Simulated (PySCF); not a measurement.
C8H4N2OS2, SMILES c1nnc(-c2cc3sccc3s2)o1. Heavy atoms are numbered as in [cH:1]1[n:2][n:3][c:4](-[c:5]2[cH:6][c:7]3[s:8][cH:9][cH:10][c:11]3[s:12]2)[o:13]1. Hydrogens are named by the atom that carries them.

Geometry optimised at PBE0-D3(BJ)/def2-SVP. The structure was generated by enumeration, and PubChem lists no compound with its InChIKey, so it may never have been made. One conformer was computed; it need not be the lowest.

All values below come from HF/def2-SVP run with PySCF.

Atomic charges (e), one atom of each kind:

```json
[
 {"atom": "C1 (CH)", "Löwdin": "0.12", "meta-Löwdin": "0.23", "Mulliken": "0.31"},
 {"atom": "N2", "Löwdin": "-0.11", "meta-Löwdin": "-0.20", "Mulliken": "-0.19"},
 {"atom": "N3", "Löwdin": "-0.14", "meta-Löwdin": "-0.25", "Mulliken": "-0.23"},
 {"atom": "C4", "Löwdin": "0.09", "meta-Löwdin": "0.34", "Mulliken": "0.42"},
 {"atom": "C5", "Löwdin": "-0.21", "meta-Löwdin": "-0.14", "Mulliken": "-0.27"},
 {"atom": "C6 (CH)", "Löwdin": "0.00", "meta-Löwdin": "-0.07", "Mulliken": "0.04"},
 {"atom": "C7", "Löwdin": "-0.22", "meta-Löwdin": "-0.13", "Mulliken": "-0.12"},
 {"atom": "S8", "Löwdin": "0.40", "meta-Löwdin": "0.23", "Mulliken": "0.13"},
 {"atom": "C9 (CH)", "Löwdin": "-0.15", "meta-Löwdin": "-0.19", "Mulliken": "-0.09"},
 {"atom": "C10 (CH)", "Löwdin": "-0.07", "meta-Löwdin": "-0.12", "Mulliken": "-0.02"},
 {"atom": "C11", "Löwdin": "-0.19", "meta-Löwdin": "-0.11", "Mulliken": "-0.10"},
 {"atom": "S12", "Löwdin": "0.42", "meta-Löwdin": "0.24", "Mulliken": "0.20"},
 {"atom": "O13", "Löwdin": "-0.08", "meta-Löwdin": "-0.34", "Mulliken": "-0.42"},
 {"atom": "H on C1", "Löwdin": "0.04", "meta-Löwdin": "0.14", "Mulliken": "0.09"},
 {"atom": "H on C6", "Löwdin": "0.05", "meta-Löwdin": "0.13", "Mulliken": "0.08"},
 {"atom": "H on C9", "Löwdin": "0.03", "meta-Löwdin": "0.12", "Mulliken": "0.09"},
 {"atom": "H on C10", "Löwdin": "0.04", "meta-Löwdin": "0.11", "Mulliken": "0.06"}
]
```

Computed Mayer and Wiberg (Löwdin basis) orders of the bonds:
```tsv
bond	Mayer	Wiberg
C1–N2	1.80	1.97
N2–N3	1.10	1.30
N3–C4	1.78	1.86
C4–C5	1.10	1.14
C5–C6	1.65	1.60
C6–C7	1.27	1.28
C7–S8	1.05	1.23
S8–C9	1.14	1.28
C9–C10	1.67	1.71
C7–C11	1.49	1.46
C10–C11	1.23	1.26
C5–S12	1.09	1.21
C11–S12	1.08	1.25
C1–O13	1.03	1.26
C4–O13	1.07	1.26
```
